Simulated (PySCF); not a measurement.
PySCF input for Al(H)3(OMe2) (C2H9AlO), SMILES COC.[AlH3] (of its parts, which are bonded in the computed structure), neutral, multiplicity 1, PBE/def2-TZVP. The structure is a stationary point at PBE0-D3(BJ)/def2-SVP.

```python
import numpy as np
from pyscf import gto, scf, dft, lo
from pyscf.data import radii
from pyscf.prop.polarizability import rks as pol

mol = gto.M(
    atom='''
    Al   -1.54504530    0.02661035    0.00000000
    H    -1.87565123   -0.71176566    1.38429175
    H    -1.87565123   -0.71176566   -1.38429174
    H    -1.60959135    1.63353365    0.00000001
    C     1.15951547    0.04863943   -1.19285822
    O     0.44146108   -0.22605077    0.00000000
    C     1.15951547    0.04863943    1.19285822
    H     1.40087371    1.12220481   -1.26029695
    H     0.51412657   -0.24084467   -2.03114122
    H     2.08530391   -0.54696210   -1.21132962
    H     2.08530391   -0.54696210    1.21132961
    H     1.40087372    1.12220482    1.26029695
    H     0.51412658   -0.24084468    2.03114123
    ''',
    basis='def2-TZVP',
    charge=0,
    spin=0,
    symmetry=True,
    max_memory=1600,
    verbose=4,
)
mf = dft.RKS(mol, xc='pbe').density_fit(auxbasis='def2-universal-jkfit')
mf.grids.level = 3
mf.conv_tol = 1e-10
mf.max_cycle = 100
mf.kernel()
mf.analyze()

# [left out here: the lines that compute and print the populations, bond orders and multipoles]
```

Program output:

```
PySCF version 2.14.0

[INPUT] verbose = 4
[INPUT] num. atoms = 13
[INPUT] num. electrons = 42
[INPUT] charge = 0
[INPUT] spin (= nelec alpha-beta = 2S) = 0
[INPUT] symmetry True subgroup None
[INPUT] Mole.unit = angstrom
[INPUT] Symbol           X                Y                Z      unit          X                Y                Z       unit  Magmom
[INPUT]  1 Al    -1.545045300000   0.026610350000   0.000000000000 AA   -2.919712467046   0.050286273579   0.000000000000 Bohr   0.0
[INPUT]  2 H     -1.875651230000  -0.711765660000   1.384291750000 AA   -3.544467129904  -1.345042162270   2.615932283995 Bohr   0.0
[INPUT]  3 H     -1.875651230000  -0.711765660000  -1.384291740000 AA   -3.544467129904  -1.345042162270  -2.615932265098 Bohr   0.0
[INPUT]  4 H     -1.609591350000   1.633533650000   0.000000010000 AA   -3.041686823969   3.086931213761   0.000000018897 Bohr   0.0
[INPUT]  5 C      1.159515470000   0.048639430000  -1.192858220000 AA    2.191166675496   0.091915201555  -2.254175341236 Bohr   0.0
[INPUT]  6 O      0.441461080000  -0.226050770000   0.000000000000 AA    0.834240535855  -0.427174045547   0.000000000000 Bohr   0.0
[INPUT]  7 C      1.159515470000   0.048639430000   1.192858220000 AA    2.191166675496   0.091915201555   2.254175341236 Bohr   0.0
[INPUT]  8 H      1.400873710000   1.122204810000  -1.260296950000 AA    2.647267647003   2.120659746570  -2.381616071125 Bohr   0.0
[INPUT]  9 H      0.514126570000  -0.240844670000  -2.031141220000 AA    0.971558410662  -0.455130464861  -3.838300626115 Bohr   0.0
[INPUT] 10 H      2.085303910000  -0.546962100000  -1.211329620000 AA    3.940653276385  -1.033608569517  -2.289081228373 Bohr   0.0
[INPUT] 11 H      2.085303910000  -0.546962100000   1.211329610000 AA    3.940653276385  -1.033608569517   2.289081209476 Bohr   0.0
[INPUT] 12 H      1.400873720000   1.122204820000   1.260296950000 AA    2.647267665901   2.120659765467   2.381616071125 Bohr   0.0
[INPUT] 13 H      0.514126580000  -0.240844680000   2.031141230000 AA    0.971558429559  -0.455130483759   3.838300645012 Bohr   0.0

nuclear repulsion = 177.177320701896
point group symmetry = Cs
symmetry origin: [-1.34980416e-09 -1.79973919e-09  8.99869597e-10]
symmetry axis x: [ 1.00000000e+00 -6.41685531e-10 -4.87112510e-10]
symmetry axis y: [-6.41685531e-10 -1.00000000e+00  1.63763071e-10]
symmetry axis z: [4.87112510e-10 1.63763306e-10 1.00000000e+00]
num. orbitals of irrep A' = 106
num. orbitals of irrep A" = 78
number of shells = 82
number of NR pGTOs = 273
number of NR cGTOs = 184
basis = def2-TZVP
ecp = {}


[settings echo left out]
init E= -398.907050924266
HOMO (A') = -0.308909350189947  LUMO (A') = -0.0672380376527215  gap/eV = 6.57621
cycle= 1 E= -398.915726838311  delta_E= -0.00868  |g|= 0.526  |ddm|= 2.37
HOMO (A') = -0.168417018754706  LUMO (A') = -0.00217354884014441  gap/eV = 4.52372
cycle= 2 E= -398.809937943176  delta_E= 0.106  |g|= 0.931  |ddm|= 1.06
HOMO (A') = -0.210668849449611  LUMO (A') = -0.0236976558813493  gap/eV = 5.08775
cycle= 3 E= -398.968304526996  delta_E= -0.158  |g|= 0.157  |ddm|= 0.739
HOMO (A') = -0.22491144260993  LUMO (A') = -0.0266665960709072  gap/eV = 5.39452
cycle= 4 E= -398.973227349539  delta_E= -0.00492  |g|= 0.0357  |ddm|= 0.104
HOMO (A') = -0.22563159842592  LUMO (A') = -0.0253642069220802  gap/eV = 5.44955
cycle= 5 E= -398.973475813933  delta_E= -0.000248  |g|= 0.0132  |ddm|= 0.0288
HOMO (A') = -0.225022725072748  LUMO (A') = -0.0257006996321421  gap/eV = 5.42383
cycle= 6 E= -398.973519946681  delta_E= -4.41e-05  |g|= 0.00127  |ddm|= 0.00938
HOMO (A') = -0.224830739054958  LUMO (A') = -0.0256232236871347  gap/eV = 5.42071
cycle= 7 E= -398.973520379822  delta_E= -4.33e-07  |g|= 0.000204  |ddm|= 0.00128
HOMO (A') = -0.224842907548073  LUMO (A') = -0.0256189769478355  gap/eV = 5.42116
cycle= 8 E= -398.973520391319  delta_E= -1.15e-08  |g|= 6e-05  |ddm|= 0.000243
HOMO (A') = -0.224847389694126  LUMO (A') = -0.0256226046109062  gap/eV = 5.42118
cycle= 9 E= -398.973520392386  delta_E= -1.07e-09  |g|= 6.98e-06  |ddm|= 6.73e-05
HOMO (A') = -0.224846624710054  LUMO (A') = -0.0256224012969095  gap/eV = 5.42117
cycle= 10 E= -398.973520392399  delta_E= -1.36e-11  |g|= 1.85e-06  |ddm|= 1.05e-05
HOMO (A') = -0.22484662430378  LUMO (A') = -0.0256224646620572  gap/eV = 5.42117
Extra cycle  E= -398.973520392402  delta_E= -2.39e-12  |g|= 1.84e-06  |ddm|= 4.25e-06
converged SCF energy = -398.973520392402
**** SCF Summaries ****
Total Energy =                        -398.973520392401838
Nuclear Repulsion Energy =             177.177320701895752
One-electron Energy =                 -900.198644141525733
Two-electron Energy =                  324.047803047228172
Two-electron Coulomb Energy =          365.121949245180701
DFT Exchange-Correlation Energy =      -41.074146197952523
HOMO-LUMO gap [eV] =                     5.421165512521015
Wave-function symmetry = A'
occupancy for each irrep:     A'   A"
                              14    7
**** MO energy ****
[...]
pop of  0 Al 6pz          0.00026
pop of  0 Al 3dxy         0.00278
pop of  0 Al 3dyz         0.00656
pop of  0 Al 3dz^2        0.00783
pop of  0 Al 3dxz         0.00031
pop of  0 Al 3dx2-y2      0.00663
pop of  0 Al 4dxy         0.00052
pop of  0 Al 4dyz         0.00032
pop of  0 Al 4dz^2        0.00045
pop of  0 Al 4dxz         0.00122
pop of  0 Al 4dx2-y2      0.00094
pop of  0 Al 4f-3         0.00029
pop of  0 Al 4f-2         0.00005
pop of  0 Al 4f-1         0.00049
pop of  0 Al 4f+0         0.00008
pop of  0 Al 4f+1         0.00020
pop of  0 Al 4f+2         0.00012
pop of  0 Al 4f+3         0.00034
pop of  1 H 1s            1.15717
pop of  1 H 2s            0.00042
pop of  1 H 3s            0.00082
pop of  1 H 2px           0.00019
pop of  1 H 2py           0.00050
pop of  1 H 2pz           0.00158
pop of  2 H 1s            1.15717
pop of  2 H 2s            0.00042
pop of  2 H 3s            0.00082
pop of  2 H 2px           0.00019
pop of  2 H 2py           0.00050
pop of  2 H 2pz           0.00158
pop of  3 H 1s            1.16079
pop of  3 H 2s            0.00062
pop of  3 H 3s            0.00094
pop of  3 H 2px           0.00006
pop of  3 H 2py           0.00214
pop of  3 H 2pz           0.00004
pop of  4 C 1s            1.99985
pop of  4 C 2s            1.03110
pop of  4 C 3s            0.00265
pop of  4 C 4s            0.00107
pop of  4 C 5s            0.00008
pop of  4 C 2px           1.06421
pop of  4 C 2py           1.14208
pop of  4 C 2pz           0.87969
pop of  4 C 3px           0.00278
pop of  4 C 3py           0.00361
pop of  4 C 3pz           0.00476
pop of  4 C 4px           0.00043
pop of  4 C 4py           0.00026
pop of  4 C 4pz           0.00043
pop of  4 C 3dxy          0.00149
pop of  4 C 3dyz          0.00181
pop of  4 C 3dz^2         0.00165
pop of  4 C 3dxz          0.00189
pop of  4 C 3dx2-y2       0.00139
pop of  4 C 4dxy          0.00012
pop of  4 C 4dyz          0.00005
pop of  4 C 4dz^2         0.00020
pop of  4 C 4dxz          0.00021
pop of  4 C 4dx2-y2       0.00010
pop of  4 C 4f-3          0.00072
pop of  4 C 4f-2          0.00006
pop of  4 C 4f-1          0.00016
pop of  4 C 4f+0          0.00008
pop of  4 C 4f+1          0.00083
pop of  4 C 4f+2          0.00004
pop of  4 C 4f+3          0.00017
pop of  5 O 1s            1.99993
pop of  5 O 2s            1.54750
pop of  5 O 3s            0.00271
pop of  5 O 4s            0.00042
pop of  5 O 5s            0.00007
pop of  5 O 2px           1.56684
pop of  5 O 2py           1.86786
pop of  5 O 2pz           1.26747
pop of  5 O 3px           0.00133
pop of  5 O 3py           0.00408
pop of  5 O 3pz           0.00267
pop of  5 O 4px           0.00059
pop of  5 O 4py           0.00029
pop of  5 O 4pz           0.00009
pop of  5 O 3dxy          0.00110
pop of  5 O 3dyz          0.00072
pop of  5 O 3dz^2         0.00087
pop of  5 O 3dxz          0.00177
pop of  5 O 3dx2-y2       0.00096
pop of  5 O 4dxy          0.00007
pop of  5 O 4dyz          0.00006
pop of  5 O 4dz^2         0.00008
pop of  5 O 4dxz          0.00002
pop of  5 O 4dx2-y2       0.00010
pop of  5 O 4f-3          0.00009
pop of  5 O 4f-2          0.00001
pop of  5 O 4f-1          0.00015
pop of  5 O 4f+0          0.00013
pop of  5 O 4f+1          0.00025
pop of  5 O 4f+2          0.00007
pop of  5 O 4f+3          0.00011
pop of  6 C 1s            1.99985
pop of  6 C 2s            1.03110
pop of  6 C 3s            0.00265
pop of  6 C 4s            0.00107
pop of  6 C 5s            0.00008
pop of  6 C 2px           1.06421
pop of  6 C 2py           1.14208
pop of  6 C 2pz           0.87969
pop of  6 C 3px           0.00278
pop of  6 C 3py           0.00361
pop of  6 C 3pz           0.00476
pop of  6 C 4px           0.00043
pop of  6 C 4py           0.00026
pop of  6 C 4pz           0.00043
pop of  6 C 3dxy          0.00149
pop of  6 C 3dyz          0.00181
pop of  6 C 3dz^2         0.00165
pop of  6 C 3dxz          0.00189
pop of  6 C 3dx2-y2       0.00139
pop of  6 C 4dxy          0.00012
pop of  6 C 4dyz          0.00005
pop of  6 C 4dz^2         0.00020
pop of  6 C 4dxz          0.00021
pop of  6 C 4dx2-y2       0.00010
pop of  6 C 4f-3          0.00072
pop of  6 C 4f-2          0.00006
pop of  6 C 4f-1          0.00016
pop of  6 C 4f+0          0.00008
pop of  6 C 4f+1          0.00083
pop of  6 C 4f+2          0.00004
pop of  6 C 4f+3          0.00017
pop of  7 H 1s            0.86994
pop of  7 H 2s            0.00431
pop of  7 H 3s            0.00296
pop of  7 H 2px           0.00010
pop of  7 H 2py           0.00076
pop of  7 H 2pz           0.00013
pop of  8 H 1s            0.83701
pop of  8 H 2s            0.00446
pop of  8 H 3s            0.00313
pop of  8 H 2px           0.00031
pop of  8 H 2py           0.00009
pop of  8 H 2pz           0.00053
pop of  9 H 1s            0.86880
pop of  9 H 2s            0.00443
pop of  9 H 3s            0.00281
pop of  9 H 2px           0.00053
pop of  9 H 2py           0.00026
pop of  9 H 2pz           0.00013
pop of  10 H 1s           0.86880
pop of  10 H 2s           0.00443
pop of  10 H 3s           0.00281
pop of  10 H 2px          0.00053
pop of  10 H 2py          0.00026
pop of  10 H 2pz          0.00013
pop of  11 H 1s           0.86994
pop of  11 H 2s           0.00431
pop of  11 H 3s           0.00296
pop of  11 H 2px          0.00010
pop of  11 H 2py          0.00076
pop of  11 H 2pz          0.00013
pop of  12 H 1s           0.83701
pop of  12 H 2s           0.00446
pop of  12 H 3s           0.00313
pop of  12 H 2px          0.00031
pop of  12 H 2py          0.00009
pop of  12 H 2pz          0.00053
 [note: PySCF takes these on meta-Lowdin orbitals]
 ** Mulliken atomic charges  **
charge of    0Al =      0.24368
charge of    1H =     -0.16068
charge of    2H =     -0.16068
charge of    3H =     -0.16460
charge of    4C =     -0.14397
charge of    5O =     -0.26842
charge of    6C =     -0.14397
charge of    7H =      0.12181
charge of    8H =      0.15447
charge of    9H =      0.12304
charge of   10H =      0.12304
charge of   11H =      0.12181
charge of   12H =      0.15447
Dipole moment(X, Y, Z, Debye):  4.95116,  0.02620,  0.00000
Mulliken charges [ 0.1264 -0.146  -0.146  -0.1457 -0.2222 -0.1107 -0.2222  0.1359  0.1663
  0.1311  0.1311  0.1359  0.1663] spin [0. 0. 0. 0. 0. 0. 0. 0. 0. 0. 0. 0. 0.]
lowdin charges [-0.0537 -0.1203 -0.1203 -0.124  -0.3135  0.3003 -0.3135  0.1196  0.1361
  0.1167  0.1167  0.1196  0.1361] spin [0. 0. 0. 0. 0. 0. 0. 0. 0. 0. 0. 0. 0.]
meta_lowdin charges [ 0.2437 -0.1607 -0.1607 -0.1646 -0.144  -0.2684 -0.144   0.1218  0.1545
  0.123   0.123   0.1218  0.1545] spin [0. 0. 0. 0. 0. 0. 0. 0. 0. 0. 0. 0. 0.]
IAO charges [ 0.422  -0.2167 -0.2167 -0.22   -0.2274 -0.2879 -0.2274  0.1502  0.1838
  0.1531  0.1531  0.1502  0.1838] spin [0. 0. 0. 0. 0. 0. 0. 0. 0. 0. 0. 0. 0.]
bond order Al1-H2: Mayer 0.925, Wiberg (Lowdin) 0.938
bond order Al1-H3: Mayer 0.925, Wiberg (Lowdin) 0.938
bond order Al1-H4: Mayer 0.940, Wiberg (Lowdin) 0.949
bond order Al1-C5: Mayer 0.013, Wiberg (Lowdin) 0.134
bond order Al1-O6: Mayer 0.489, Wiberg (Lowdin) 0.737
bond order C5-O6: Mayer 0.917, Wiberg (Lowdin) 1.381
bond order Al1-C7: Mayer 0.013, Wiberg (Lowdin) 0.134
bond order C5-C7: Mayer 0.016, Wiberg (Lowdin) 0.187
bond order O6-C7: Mayer 0.917, Wiberg (Lowdin) 1.381
bond order C5-H8: Mayer 0.960, Wiberg (Lowdin) 0.925
bond order C5-H9: Mayer 0.950, Wiberg (Lowdin) 0.905
bond order C5-H10: Mayer 0.957, Wiberg (Lowdin) 0.926
bond order C7-H11: Mayer 0.957, Wiberg (Lowdin) 0.926
bond order C7-H12: Mayer 0.960, Wiberg (Lowdin) 0.925
bond order C7-H13: Mayer 0.950, Wiberg (Lowdin) 0.905
dipole / D [4.9512 0.0262 0.    ] traceless quadrupole (Buckingham) / D A [[ 0.715  -0.068   0.    ]
 [-0.068  -3.5588  0.    ]
 [ 0.      0.      2.8438]]
ESP charges [ 0.5727 -0.2731 -0.2731 -0.2755 -0.4674  0.0442 -0.4674  0.1836  0.1952
  0.191   0.191   0.1836  0.1952]
Isotropic polarizability 63.3999319008
Polarizability anisotropy 7.54668876522
 [note: both in bohr^3; PySCF takes this anisotropy from the diagonal elements only, leaving out the xy element of 0.918]
```

Self-consistency was reached.
